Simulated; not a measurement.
**One elementary step**

Start structure (CH6ClNOSi, singlet), relaxed at PBE0-D4/def2-TZVP:

Si1  (-0.848, 0.544, 0.280)
N2  (0.257, 0.597, 1.571)
O3  (-0.522, -0.709, -0.707)
C4  (0.731, -0.905, -1.328)
H5  (1.555, -0.792, -0.617)
H6  (-0.782, 1.860, -0.392)
Cl7  (-2.798, 0.218, 0.834)
H8  (0.340, -0.175, 2.214)
H9  (0.439, 1.475, 2.028)
H10  (0.876, -0.196, -2.150)
H11  (0.750, -1.917, -1.735)
(Å)

The step: CH₆ClNOSi ([CH3][O][SiH]([NH2])[Cl]) → CH₃ClOSi ([Cl][SiH]1[CH2][O]1) + NH₃ (still joined by a long Si–N bond); bonds formed: Si1–C4, N2–H5; bonds broken: C4–H5; bonds weakened to dative contacts: Si1–N2. Computed with an electronic-structure code (basis: def2-TZVPP and def2-QZVPP); correlated methods freeze the cores. Extrapolation: Hartree–Fock as exp(−7.88 √X), correlation as X^−2.97. Energies below are by CCSD(T) at an estimated basis limit (MP2 extrapolated from triple and quadruple zeta, plus CCSD(T) − MP2 in triple zeta).

(1) What are the electronic barrier and the energy of the step, from the start structure to the end structure? (Judge from chemistry; the value comes from the calculation.)

The T1 diagnostic stays at or below 0.012.

Results:

(1) By the calculation: Barrier 70.14 kcal/mol; step energy 50.92 kcal/mol (uphill); reverse barrier, their difference, 19.22 kcal/mol. Barrier and step energy count from the start structure, the reverse barrier from the end structure.

The saddle point: One imaginary mode of 993i cm⁻¹.
```csv
pair,start (Å),saddle (Å),end (Å)
Si1–C4,2.68,2.07,1.80
N2–H5,2.90,1.15,1.01
Si1–N2,1.70,1.85,2.13
C4–H5,1.09,1.70,3.29
```

Zero-point energy (harmonic, PBE0-D4): ZPE is 49.97 kcal/mol at the start and 47.63 kcal/mol at the saddle, so the barrier goes from 70.14 to 67.79 kcal/mol.

Labels in which every atom is bracketed show which atoms are joined, not bond orders.

For scale, one of the runs: CCSD(T)/def2-TZVPP, 261 basis functions, launched by `dft run in.yaml --threads 8 --pin off --events-out ev --progress --plain --max-ram 19148MiB`. The run took 110 s on 8 CPU threads of an Arm Neoverse V1 (shared host), with 6.2 GiB of host memory at its peak.
